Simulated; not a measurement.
Ts I, 117 electrons, occupied as [Rn] 5f14 6d10 7s2 7p5 (a chosen configuration; the ground configuration is not known).

All-electron calculation, Dirac Kohn-Sham, LDA (Slater exchange, Perdew-Wang correlation), spin-unpolarised, spherical densities, finite nucleus; open shells are shared between the two j in proportion to 2j + 1; Fermi nuclear charge, rms radius 6.13 fm. Program: a radial shooting solver on a logarithmic mesh with Libxc functionals.

Energy parts (eV):
total: -1455819.66
kinetic: 2196140.65
electron-nucleus: -4140975.56
Hartree: 509276.31
exchange-correlation: -20261.07

Orbitals (lengths in bohr, moments of r in powers of bohr; <r^-3> diverges for s and p1/2; r(max) is where P^2 peaks):
orbital     occ.  eigenvalue (eV)   <1/r>    r(max)  <r^-3>       <r>  small-component weight
1s1/2          2        -216045.5   209.3  0.004641       -  0.008997                2.31e-01
2s1/2          2        -44908.97   57.15   0.03166       -   0.03682                5.77e-02
2p1/2          2        -44012.86   58.81   0.01978       -   0.02802                5.89e-02
2p3/2          4        -30002.80   30.31   0.03281   88040   0.04238                4.26e-02
3s1/2          2        -12168.76   19.70   0.09204       -   0.09845                2.03e-02
3p1/2          2        -11678.85   19.99   0.08296       -   0.09032                2.06e-02
3p3/2          4        -8264.708   12.43    0.1080   24470    0.1159                1.57e-02
3d3/2          4        -7444.495   12.33   0.08126    4450   0.09852                1.56e-02
3d5/2          6        -6896.868   11.32   0.08721    2836    0.1053                1.47e-02
4s1/2          2        -3562.898   8.306    0.2043       -    0.2114                8.02e-03
4p1/2          2        -3311.124   8.304    0.1979       -    0.2061                8.00e-03
4p3/2          4        -2323.517   5.741    0.2434    7323    0.2523                6.12e-03
4d3/2          4        -1920.505   5.577    0.2293    1315    0.2431                5.89e-03
4d5/2          6        -1769.555   5.215    0.2406   804.7    0.2550                5.53e-03
4f5/2          6        -1242.283   5.010    0.1951   222.2    0.2337                5.17e-03
4f7/2          8        -1197.207   4.876    0.1999   199.2    0.2392                5.02e-03
5s1/2          2        -974.6455   3.847    0.4046       -    0.4148                3.14e-03
5p1/2          2        -857.3934   3.769    0.4059       -    0.4188                3.04e-03
5p3/2          4        -563.9946   2.775    0.4897    2171    0.5072                2.27e-03
5d3/2          4        -390.4409   2.579    0.5022   358.1    0.5307                2.02e-03
5d5/2          6        -350.4176   2.428    0.5248   214.2    0.5557                1.87e-03
5f5/2          6        -142.5417   2.093    0.5517   46.61    0.6201                1.45e-03
5f7/2          8        -133.3764   2.037    0.5634   41.11    0.6346                1.39e-03
6s1/2          2        -203.3940   1.751    0.7866       -    0.8249                1.01e-03
6p1/2          2        -157.8267   1.651    0.8164       -    0.8668                9.15e-04
6p3/2          4         -89.1744   1.231     1.002   480.7     1.081                6.09e-04
6d3/2          4         -34.2787   1.001     1.148   58.20     1.308                4.14e-04
6d5/2          6         -27.9854  0.9308     1.213   32.97     1.396                3.64e-04
7s1/2          2         -24.1464  0.6981     1.686       -     1.885                2.04e-04
7p1/2    1.66667         -12.7411  0.5910     1.890       -     2.205                1.46e-04
7p3/2    3.33333          -4.9906  0.4017     2.572   43.79     3.137                6.71e-05

The highest occupied level is 7p3/2 at -4.991 eV. Summed over all electrons, <r^2> = 98.30 bohr^2, which gives a Langevin (diamagnetic) susceptibility term of -77.9 x 10^-6 cm^3/mol.

Run time: the run behind this took 0.29 s of wall time on one thread (processor not recorded).
